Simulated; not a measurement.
Consider the redistribution: `[NH2][Ga]([F])[Cl]` + `[SiH3][CH2][AlH][Br]` → `[F][Ga]([Cl])[Br]` + `[NH2][AlH][CH2][SiH3]`.

Gas-phase electronic energies from the program, PBE0-D4/def2-TZVP geometries. CBS: MP2 limit from def2 TZ/QZ plus the TZ coupled-cluster correction, frozen cores. DFT in def2-TZVPP. B3LYP here is the variant with VWN-RPA as its local correlation; programs differ in this. For Br, Ga outer-core shells are correlated without core-valence functions, which leaves a few kJ/mol of doubt a bond. Scalar relativity is left out up to krypton. Each species was taken in one conformer, which may not be the lowest.

| level | ΔE (kcal/mol) | difference from CCSD(T)/CBS |
| --- | --- | --- |
| PBE-D4 | -1.7 | -2.3 |
| PBE0-D4 | -1.0 | -1.6 |
| B3LYP-D4 | -2.1 | -2.7 |
| ωB97X-V | -0.6 | -1.2 |
| ωB97M-V | -1.1 | -1.7 |
| PBE | -1.5 | -2.1 |
| PBE0 | -0.8 | -1.4 |
| B3LYP | -1.8 | -2.4 |
| MP2/def2-TZVPP | 0.1 | -0.5 |
| SCS-MP2/def2-TZVPP | -0.2 | -0.8 |
| CCSD/def2-TZVPP | -0.3 | -0.9 |
| CCSD(T)/def2-TZVPP | -0.5 | -1.1 |
| HF/def2-QZVPP | -0.6 | -1.2 |
| MP2/def2-QZVPP | 0.7 | 0.1 |
| SCS-MP2/def2-QZVPP | 0.4 | -0.2 |
| CCSD/CBS(def2) | 0.7 | 0.1 |
| CCSD(T)/CBS | 0.6 | 0 |

Largest T1 diagnostic among the species: 0.013.

CCSD(T)/CBS has its own doubt, a few kJ/mol and more with outer-core shells, so smaller differences from it don't rank the levels.

Wall times of runs on species here (4 to 12 atoms): PBE-D4/def2-TZVPP single point (4 runs), 2.3 to 3.1 s each; B97M-V/def2-TZVPP single point (3 runs), 6 to 11 s each; MP2/def2-QZVPP single point (4 runs), 16 to 29 s each; PBE0-D4/def2-TZVP vibrational analysis (3 runs), 82 s to 2.4 min each. They ran on 2 to 4 threads of Arm Neoverse V1 or virtual AMD Turin (where recorded). Some hosts were shared, so the times are rough. The program was a development build.
